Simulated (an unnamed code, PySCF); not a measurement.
Gas-phase reaction 3 R1 → 2 P1, each structure at its B3LYP-D3(BJ)/def2-TZVP stationary point, reached from a drawn start (curvature not checked).
R1, O2Si2 (charge 0, multiplicity 1):
```xyz
4

Si     1.230     0.000     0.000
O      0.000     1.173     0.000
Si    -1.230     0.000     0.000
O      0.000    -1.173     0.000
```
P1: O3Si3 (SMILES [o+]1[si-][o+][si-][o+][si-]1), charge 0, multiplicity 1.

P less R. No zero-point or thermal terms.

Cores are frozen in the correlated methods. CBS: X⁻³ extrapolation of the correlation energy, Hartree–Fock from the larger set.

Run with the unnamed code with Gaussian orbitals; PySCF for the D3/D4 terms. Each number belongs to the level named beside it.

PBE/def2-TZVPP gives -60.37 kcal/mol for the reaction energy.

Task: Predict the shift from PBE, with its sign, for: PBE-D3(BJ)/def2-TZVPP, r2SCAN/def2-TZVPP, B3LYP/def2-TZVPP, wB97M-V/def2-TZVPP, B2PLYP/def2-TZVPP, MP2/CBS(cc-pV(T+d)Z, cc-pV(Q+d)Z), CCSD(T)/CBS(cc-pV(T+d)Z, cc-pV(Q+d)Z).

Result: PBE-D3(BJ)/def2-TZVPP -4.35; r2SCAN/def2-TZVPP -6.80; B3LYP/def2-TZVPP -6.45; wB97M-V/def2-TZVPP -5.95; B2PLYP/def2-TZVPP -5.41; MP2/CBS(cc-pV(T+d)Z, cc-pV(Q+d)Z) -3.16; CCSD(T)/CBS(cc-pV(T+d)Z, cc-pV(Q+d)Z) -5.69 kcal/mol. 0 of 7 lie above PBE; the widest gap is to r2SCAN/def2-TZVPP.
